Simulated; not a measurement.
Reactions of `C=[C]1[CH2][GeH]1[CH3]`.

Calculated with an electronic-structure code (gas phase, PBE0-D4/def2-TZVP geometries, no zero-point term in ΔE). CBS: MP2 limit from def2 TZ/QZ plus the TZ coupled-cluster correction, frozen cores. This one scheme is used for every species, atoms too. Functionals use def2-TZVPP. No spin–orbit coupling; open shells (•) take unrestricted orbitals. Spin–orbit coupling would lower the free atoms: a little for C; clearly for Ge. For Ge outer-core shells are correlated without core-valence functions, so the limit isn't a true one: a few kJ/mol of doubt a bond, and 10 to 20 or more in all where bonds break to atoms. Scalar relativity is left out up to krypton. Each species was taken in one conformer, which may not be the lowest.

| reaction | CCSD(T)/CBS(def2) (kcal/mol) |
| --- | --- |
| `C=[C]1[CH2][GeH]1[CH3]` + NH₃ → `C=[C]1[CH2][GeH]1[NH2]` + CH₄ | -2.1 |
| `C=[C]1[CH2][GeH]1[CH3]` → `C=[CH][GeH]1[CH2][CH2]1` | -3.1 |
| `C=[C]1[CH2][GeH]1[CH3]` → `C=C=C[CH2][GeH3]` | ? |
| `C=[C]1[CH2][GeH]1[CH3]` → 4 C• + Ge• + 8 H• | 1178.7 |
| `C=[C]1[CH2][GeH]1[CH3]` → `C=[CH][GeH2][CH]=C` | -11.1 |

**Question.** Fill in the missing values. (An estimate is asked.)

**Answer.** The calculation gave: `C=[C]1[CH2][GeH]1[CH3]` → `C=C=C[CH2][GeH3]`: -0.1 kcal/mol.

Largest T1 diagnostic: 0.012, for `C=C=C[CH2][GeH3]`.

Wall times of runs on species here: PBE0-D4/def2-TZVP relaxation (7 runs), 0.85 to 62 s each. They ran on 2 to 4 threads of various AMD EPYC, Arm Neoverse and Intel Xeon processors (where recorded), plus one NVIDIA H100 GPU for 3 of the runs. Some shared hosts and GPUs; development build.
